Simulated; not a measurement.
Values are calculated unless marked as measured or tabulated.
Task: These are the eigenvalues of the occupied orbitals of an atom or ion with whole-number occupations (Ry). Code: a radial shooting solver on a logarithmic mesh with Libxc functionals. Model: scalar-relativistic Kohn-Sham, LB94 model potential, spin-polarised, spherical densities, finite nucleus; Fermi nuclear charge, rms radius of each element as measured or else 0.836 A^(1/3) + 0.57 fm.

orbital  eigenvalue
1s down   -10098.45
1s up     -10098.45
2s down   -2025.022
2s up     -2025.015
2p down   -1663.781
2p up     -1663.775
3s up     -600.4393
3s down   -600.4057
3p up     -501.4670
3p down   -501.4166
3d up     -424.0629
3d down   -424.0313
4s up     -231.7126
4s down   -231.4342
4p up     -198.7772
4p down   -198.5183
4d up     -168.9297
4d down   -168.6763
4f up     -139.1674
4f down   -138.9164

Which element is it, and in what charge state? The configuration may be excited. Open shells, if any, are filled with parallel spins first.

Result: Z = 98, californium, charge +40: Cf40+ in [Kr] 4d10 4f12. The list shows which subshells hold electrons but not how many an open one holds; the 1s level, -5049.2 hartree, gives Z - s = 100.5 by -(Z - s)^2/2, which with screening and relativity narrows Z to a few neighbours, and the depths of the outer levels then fix element, charge and occupations together.

Time and hardware: the calculation behind this needed 0.28 s of wall time on one thread (processor not recorded).
